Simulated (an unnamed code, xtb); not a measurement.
# Relative energy of two structures of C2H4ClGa

Structure a is a singlet given by its coordinates and structure b is a triplet given by its coordinates. Both are isolated molecules in the gas phase, relaxed with r2SCAN-D4/def2-SVP.

a (Å):

```xyz
8

C     0.1209   -0.1944    2.3508
C     1.2726   -0.7523    1.5542
Cl    0.6382   -2.0312    0.3211
Ga    2.4223   -2.3479    2.2620
H    -0.3722   -0.9638    2.9684
H     0.5198    0.5749    3.0352
H    -0.6548    0.2839    1.7273
H     1.7512    0.0083    0.9169
```

Close contacts (Å): C1–C2 1.51, C2–Cl3 1.89, C2–Ga4 2.09, Cl3–Ga4 2.66, C1–H5 1.10, C1–H6 1.10, C1–H7 1.10, C2–H8 1.10.

b (Å):

```yaml
atoms:
  - { symbol: C, position_ang: [-0.4932, -0.5721, -0.5966] }
  - { symbol: C, position_ang: [-0.3853, -0.0436, 0.7894] }
  - { symbol: Cl, position_ang: [-3.8748, 0.1653, -0.4539] }
  - { symbol: Ga, position_ang: [-2.1810, -0.6276, -1.6024] }
  - { symbol: H, position_ang: [0.4274, -0.9467, -1.0658] }
  - { symbol: H, position_ang: [0.0095, -0.8163, 1.4776] }
  - { symbol: H, position_ang: [0.3356, 0.7958, 0.8369] }
  - { symbol: H, position_ang: [-1.3474, 0.3102, 1.1897] }
```

Close contacts (Å): C1–C2 1.49, C1–Ga4 1.97, Cl3–Ga4 2.19, C1–H5 1.10, C2–H6 1.11, C2–H7 1.11, C2–H8 1.10.

**Question.** Estimate E(b) − E(a) at the level CCSD(T)/def2-SVP + ΔMP2/def2-TZVPP.

**Answer.** Calculated at CCSD(T)/def2-SVP + ΔMP2/def2-TZVPP: E(b) − E(a) = +13.1 kcal/mol, so structure a lies lower.

Level by level:

```
                             level            geometry  E(b) − E(a) (kcal/mol)  departure from the last row (kcal/mol)  job, with rough time for the two
                         HF/STO-3G            GFN2-xTB                    −103.5                                  −116.6               single point, 4.8 s
      r2SCAN-D4/def2-SVP//GFN2-xTB            GFN2-xTB                      +2.6                                   −10.5               single point, 5.3 s
                r2SCAN-D4/def2-SVP  r2SCAN-D4/def2-SVP                      +3.4                                    −9.7                optimisation, 71 s
                       HF/def2-SVP  r2SCAN-D4/def2-SVP                     −13.2                                   −26.3           part of the CCSD(T) run
                      MP2/def2-SVP  r2SCAN-D4/def2-SVP                      +7.7                                    −5.4           part of the CCSD(T) run
                  CCSD(T)/def2-SVP  r2SCAN-D4/def2-SVP                      +9.3                                    −3.7                      single point
CCSD(T)/def2-SVP + ΔMP2/def2-TZVPP  r2SCAN-D4/def2-SVP                     +13.1                                                        single point, 44 s
```

HF/STO-3G, HF/def2-SVP put the two in the other order. The largest departure from CCSD(T)/def2-SVP + ΔMP2/def2-TZVPP is that of HF/STO-3G, 116.6 kcal/mol. The last row adds to CCSD(T) the change of the MP2 difference between the two basis sets, here +3.7 kcal/mol, a large step that makes the value less sure. The triplet state of b needn't be its ground state.

With harmonic frequencies from r2SCAN-D4/def2-SVP (ideal gas, rigid rotor, one conformer each, 298.15 K, 1 atm): the zero-point term adds −1.3 kcal/mol; ΔH is +12.1 and ΔG +10.6 kcal/mol.

Open shells are spin-unrestricted, with notable spin contamination under HF/STO-3G. The correlated steps freeze 16 core orbitals; the filled d shell of Ga is correlated, in a basis made for valence electrons. ΔG holds the spin degeneracy. Mirror images aren't counted in ΔG. Codes used: unnamed code, xtb 6.7.1; the last row on 2 threads of Arm Neoverse V1 on a shared host.

Wall-clock times with 8 atoms in the input: unnamed code (12 runs), 1.2 s to 2.5 min each. They ran on 2 threads of Arm Neoverse V1. The machines were shared, and the unnamed code was a development build.
